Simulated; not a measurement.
PBE-D3(BJ) against CCSD(T) for diphosphane, multiplicity 1. Each level is taken at its own relaxed geometries (where no basis is named, def2-TZVP; correlated levels with the program's default frozen cores; DFT functionals carry a dispersion term only where D3 is named).

The structure compared is the lowest at CCSD(T) among those that both levels reach and that pass the checks made (modes over 15 cm⁻¹, clear bonding, no singlet with degenerate open orbitals and, where defined, T1 under 0.022 for singlets or 0.03 for open shells and <S²> within 0.1 of the pure value). Its geometry at PBE-D3(BJ):

```xyz
6

P     -1.0730    -0.3829     0.4429
P      1.0630     0.2639     0.5427
H     -1.5844     0.9511     0.5086
H     -1.2312    -0.4534    -0.9771
H      1.5761    -1.0487     0.2992
H      1.2494     0.6700    -0.8162
```
Charge 0, spin multiplicity 1.

```json
[
 {"quantity": "PP (C2h) above PP (C2) [another conformation, H–P–P–H torsions 87/180° against 17/78/173°] (kcal/mol)", "HF/6-31G*": "1.1", "PBE-D3(BJ)": "0.0", "B3LYP (VWN5)-D3(BJ)": "0.2", "MP2": "0.4", "CCSD(T)": "[?]"},
 {"quantity": "mean P–H bond (Å)", "HF/6-31G*": "1.401", "PBE-D3(BJ)": "1.430", "B3LYP (VWN5)-D3(BJ)": "1.418", "MP2": "1.411", "CCSD(T)": "[?]"},
 {"quantity": "mean P–P bond (Å)", "HF/6-31G*": "2.214", "PBE-D3(BJ)": "2.234", "B3LYP (VWN5)-D3(BJ)": "2.234", "MP2": "2.213", "CCSD(T)": "[?]"},
 {"quantity": "highest mode (cm⁻¹)", "HF/6-31G*": "2616", "PBE-D3(BJ)": "2342", "B3LYP (VWN5)-D3(BJ)": "2400", "MP2": "2493", "CCSD(T)": "[?]"},
 {"quantity": "harmonic zero-point energy (kcal/mol)", "HF/6-31G*": "24.30", "PBE-D3(BJ)": "21.35", "B3LYP (VWN5)-D3(BJ)": "22.01", "MP2": "22.77", "CCSD(T)": "[?]"}
]
```

Q: Estimate the withheld CCSD(T) values from the levels shown.

A: 
- PP (C2h) above PP (C2) [another conformation, H–P–P–H torsions 87/180° against 17/78/173°] (kcal/mol), CCSD(T): 0.3
- mean P–H bond (Å), CCSD(T): 1.417
- mean P–P bond (Å), CCSD(T): 2.229
- highest mode (cm⁻¹), CCSD(T): 2434
- harmonic zero-point energy (kcal/mol), CCSD(T): 22.31

PBE-D3(BJ) − CCSD(T): PP (C2h) above PP (C2) [another conformation, H–P–P–H torsions 87/180° against 17/78/173°] (kcal/mol) -0.3; mean P–H bond (Å) +0.013; mean P–P bond (Å) +0.005; highest mode (cm⁻¹) -92; harmonic zero-point energy (kcal/mol) -0.96.

Energy differences are electronic, without zero-point terms. The ab initio and DFT runs are restricted. CCSD(T) started from a stationary point reached with frozen-core MP2/def2-TZVP. Only some starts were tried; other isomers or loose complexes may lie lower. Modes are matched by rank, not by symmetry. 

CCSD(T) is a level with limits of its own, so these are differences from it and not errors. Differences are taken before rounding.
Bonds are judged by distance (1.2 times the sum of covalent radii, 1.32 for bridging hydrogen, 1.5 where pieces are held stiffly; atoms across a flat four-ring of two O, N, S or halogen bridges, and doubly bridged s-block atoms, are not joined).
